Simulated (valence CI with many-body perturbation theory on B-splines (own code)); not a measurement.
Cn⁷⁹⁺: calculated level list

Method: relativistic CI+MBPT: five valence electrons over a frozen Dirac-Fock core [Ar] 3d10, radial functions for each j: 11 s, 11 p, 10 d, 8 f, 5 g, 2 h, with the one-electron correlation potential Σ1, the two-electron term Σ2, the three-electron term Σ3, Breit, model QED; selected CI, second order for the rest, scaled by the run's own slope (own B-spline code, finite nucleus).

No measured spectrum was set against this ion. As an estimate, large intervals hold to a few tenths of a per cent, small ones and those within an open d or f shell to about a per cent. Among the levels kept, up to 2300 cm⁻¹ of a level comes from second order outside the variational space, and about a tenth of that is noise between levels of different J, which matters for small intervals. The start configuration was taken from a lighter ion of the sequence.

Levels 136 to 175 of 175, with energies above the lowest level, (4s^2 4p1/2^2 4p3/2) J=3/2. "Leading %" is the weight of the configuration and term that name the level; weights of strongly mixed levels are sums over their largest components and can fall short. In the jj column 3d3/2^4 stands for four electrons in 3d with j = 3/2.

| No. | Configuration | Term | J | E (Ry) | Leading % | Leading jj | g |
| --- | --- | --- | --- | --- | --- | --- | --- |
| 136 | 4s²4p²4d | ²D | 3/2 | 163.63 | 65 | 4s^2 4p3/2^2 4d3/2 (90 %) | 0.816 |
| 137 | 4s²4p4d4f | ⁴F | 3/2 | 163.68 | 28 | 4s^2 4p1/2 4d5/2 4f5/2 (91 %) | 0.892 |
| 138 | 4s²4p4d4f | ⁴D | 1/2 | 164.00 | 74 | 4s^2 4p1/2 4d5/2 4f5/2 (99 %) | 0.208 |
| 139 | 4s²4p4d4f | ²I | 11/2 | 164.01 | 39 | 4s^2 4p1/2 4d5/2 4f5/2 (96 %) | 0.998 |
| 140 | 4s²4p4d4f | ²F | 7/2 | 164.10 | 30 | 4s^2 4p1/2 4d5/2 4f5/2 (98 %) | 1.048 |
| 141 | 4s²4p4d4f | ²D | 5/2 | 164.31 | 27 | 4s^2 4p1/2 4d5/2 4f5/2 (98 %) | 1.070 |
| 142 | 4s4p²4d4f | ⁴H° | 7/2 | 164.41 | 44 | 4s 4p1/2^2 4d3/2 4f5/2 (100 %) | 0.684 |
| 143 | 4s²4p4d4f | ²G | 9/2 | 164.70 | 40 | 4s^2 4p1/2 4d5/2 4f5/2 (94 %) | 1.073 |
| 144 | 4s²4p4d4f | ⁴D | 3/2 | 164.76 | 26 | 4s^2 4p1/2 4d5/2 4f5/2 (98 %) | 1.081 |
| 145 | 4s²4p4d4f | ⁴P | 1/2 | 165.06 | 39 | 4s^2 4p1/2 4d5/2 4f5/2 (99 %) | 1.615 |
| 146 | 4s4p²4d4f | ⁴F° | 3/2 | 165.14 | 41 | 4s 4p1/2^2 4d3/2 4f5/2 (99 %) | 0.574 |
| 147 | 4s4p²4d4f | ⁴H° | 9/2 | 165.18 | 23 | 4s 4p1/2^2 4d3/2 4f5/2 (98 %) | 0.963 |
| 148 | 4s4p²4d4f | ⁴F° | 5/2 | 165.41 | 21 | 4s 4p1/2^2 4d3/2 4f5/2 (98 %) | 1.038 |
| 149 | 4s4p²4d4f | ⁴G° | 5/2 | 166.15 | 40 | 4s 4p1/2^2 4d3/2 4f5/2 (99 %) | 0.677 |
| 150 | 4s4p²4d4f | ⁴G° | 7/2 | 166.54 | 22 | 4s 4p1/2^2 4d3/2 4f5/2 (98 %) | 0.999 |
| 151 | 4s²4p4d4f | ⁴G | 11/2 | 166.79 | 58 | 4s^2 4p1/2 4d5/2 4f7/2 (99 %) | 1.193 |
| 152 | 4s²4p4d4f | ⁴D | 7/2 | 167.02 | 36 | 4s^2 4p1/2 4d5/2 4f7/2 (99 %) | 1.212 |
| 153 | 4s4p²4d4f | ⁴D° | 3/2 | 167.10 | 21 | 4s 4p1/2^2 4d3/2 4f5/2 (98 %) | 1.286 |
| 154 | 4s²4p4d4f | ²I | 13/2 | 167.18 | 42 | 4s^2 4p1/2 4d5/2 4f7/2 (100 %) | 1.116 |
| 155 | 4s4p²4d4f | ⁴D° | 1/2 | 167.18 | 42 | 4s 4p1/2^2 4d3/2 4f5/2 (99 %) | 0.484 |
| 156 | 4s²4p4d4f | ²G | 9/2 | 167.26 | 36 | 4s^2 4p1/2 4d5/2 4f7/2 (99 %) | 1.100 |
| 157 | 4s²4p4d4f | ²P | 3/2 | 168.00 | 29 | 4s^2 4p1/2 4d5/2 4f7/2 (98 %) | 1.270 |
| 158 | 4s²4p4d4f | ²F | 5/2 | 168.07 | 39 | 4s^2 4p1/2 4d5/2 4f7/2 (98 %) | 1.062 |
| 159 | 4s²4p4d4f | ⁴F | 9/2 | 168.63 | 39 | 4s^2 4p1/2 4d5/2 4f7/2 (95 %) | 1.175 |
| 160 | 4s²4p4d4f | ²D | 5/2 | 168.67 | 33 | 4s^2 4p1/2 4d5/2 4f7/2 (98 %) | 1.206 |
| 161 | 4s²4p4d4f | ²G | 7/2 | 168.67 | 36 | 4s^2 4p1/2 4d5/2 4f7/2 (99 %) | 1.064 |
| 162 | 4s²4p4d4f | ²H | 11/2 | 168.68 | 37 | 4s^2 4p1/2 4d5/2 4f7/2 (98 %) | 1.090 |
| 163 | 4s²4p4d4f | ²D | 3/2 | 169.55 | 57 | 4s^2 4p1/2 4d5/2 4f7/2 (99 %) | 0.910 |
| 164 | 4s4p²4d4f | ⁴G° | 9/2 | 169.62 | 20 | 4s 4p1/2^2 4d3/2 4f7/2 (99 %) | 1.152 |
| 165 | 4s4p²4d4f | ⁴F° | 7/2 | 169.62 | 17 | 4s 4p1/2^2 4d3/2 4f7/2 (98 %) | 1.112 |
| 166 | 4s²4p4d4f | ²P | 1/2 | 169.64 | 46 | 4s^2 4p1/2 4d5/2 4f7/2 (98 %) | 1.182 |
| 167 | 4s4p²4d4f | ⁴D° | 5/2 | 170.08 | 18 | 4s 4p1/2^2 4d3/2 4f7/2 (99 %) | 1.290 |
| 168 | 4s4p²4d4f | ²F° | 7/2 | 170.38 | 19 | 4s 4p1/2^2 4d3/2 4f7/2 (99 %) | 1.100 |
| 169 | 4s4p²4d4f | ⁴H° | 11/2 | 170.44 | 24 | 4s 4p1/2^2 4d3/2 4f7/2 (97 %) | 1.122 |
| 170 | 4s4p²4d4f | ²H° | 9/2 | 170.68 | 28 | 4s 4p1/2^2 4d3/2 4f7/2 (97 %) | 0.950 |
| 171 | 4s4p²4d4f | ²F° | 5/2 | 170.89 | 20 | 4s 4p1/2^2 4d3/2 4f7/2 (98 %) | 1.159 |
| 172 | 4s4p²4d4f | ²D° | 3/2 | 171.26 | 22 | 4s 4p1/2^2 4d3/2 4f7/2 (98 %) | 1.131 |
| 173 | 4p⁵ | ²P° | 3/2 | 172.39 | 77 | 4p1/2^2 4p3/2^3 (77 %) | 1.305 |
| 174 | 4s²4p²4d | ²F | 7/2 | 173.24 | 50 | 4s^2 4p3/2^2 4d5/2 (99 %) | 1.238 |
| 175 | 4s²4p²4d | ⁴F | 9/2 | 173.34 | 65 | 4s^2 4p3/2^2 4d5/2 (99 %) | 1.243 |

Where two levels of one J and parity lie close, their mixing, g and order are uncertain.

A run of the calculation behind this took 4.4 min on one thread of Arm Neoverse V2. The host was shared with other jobs, which can slow a run.
